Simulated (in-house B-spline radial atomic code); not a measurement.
Successive ionisation energies of radium; each step leads to the configuration of the next row (after the last: bare). NIST's values go from ground level to ground level; the uncertainty of those that are theory runs from under 0.1 % in few-electron ions to several per cent in heavy many-electron ones. Computed with a B-spline radial code for spherical atoms: non-relativistic Hartree-Fock, average of the configuration, point nuclei.

This level leaves out relativity, spin-orbit splitting included, which matters for heavy ions.

```tsv
ion	configuration	ionisation energy (eV)	tabulated value (eV)	tabulated kind	computed minus tabulated (eV)	highest orbital	largest mean radius (bohr)
Ra70+	[Ne] 3s2 3p6	8536.0	8730	tabulated theory	-194	3p	0.16799
Ra71+	[Ne] 3s2 3p5	8682.5	8880	tabulated theory	-197	3p	0.16748
Ra72+	[Ne] 3s2 3p4	8829.9	9040	tabulated theory	-210	3p	0.16698
Ra73+	[Ne] 3s2 3p3	8978.2	9200	tabulated theory	-222	3p	0.16648
Ra74+	[Ne] 3s2 3p2	9127.3	10190	tabulated theory	-1063	3p	0.16598
Ra75+	[Ne] 3s2 3p1	9277.3	10360	tabulated theory	-1083	3p	0.16548
Ra76+	[Ne] 3s2	9561.1	10720	tabulated theory	-1159	3s	0.16499
Ra77+	[Ne] 3s1	9709.1	10890	tabulated theory	-1181	3s	0.16444
Ra78+	[He] 2s2 2p6	22540.2	22900	tabulated theory	-360	2p	0.070828
Ra79+	[He] 2s2 2p5	22934.0	23300	tabulated theory	-366	2p	0.070583
Ra80+	[He] 2s2 2p4	23330.6	23750	tabulated theory	-419	2p	0.070339
Ra81+	[He] 2s2 2p3	23730.0	24160	tabulated theory	-430	2p	0.070097
Ra82+	[He] 2s2 2p2	24132.2	27830	tabulated theory	-3698	2p	0.069856
Ra83+	[He] 2s2 2p1	24537.1	28370	tabulated theory	-3833	2p	0.069616
Ra84+	[He] 2s2	25040.2	29050	tabulated theory	-4010	2s	0.069379
Ra85+	[He] 2s1	25394.7	29479.8	tabulated theory	-4085	2s	0.069158
Ra86+	1s2	103868.9	116853.5	tabulated theory	-12985	1s	0.017118
Ra87+	1s1	105362.5	118929.5	tabulated theory	-13567	1s	0.017045
```

Q: Where is the largest jump?

A: From Ra85+ to Ra86+, by a factor of 4.09 (25395 to 103870 eV); the highest orbital goes from 2s to 1s.

Cost: 18 timed runs behind this took 0.01 to 0.06 s of wall time each (median 0.04 s), on one thread (processor not recorded).
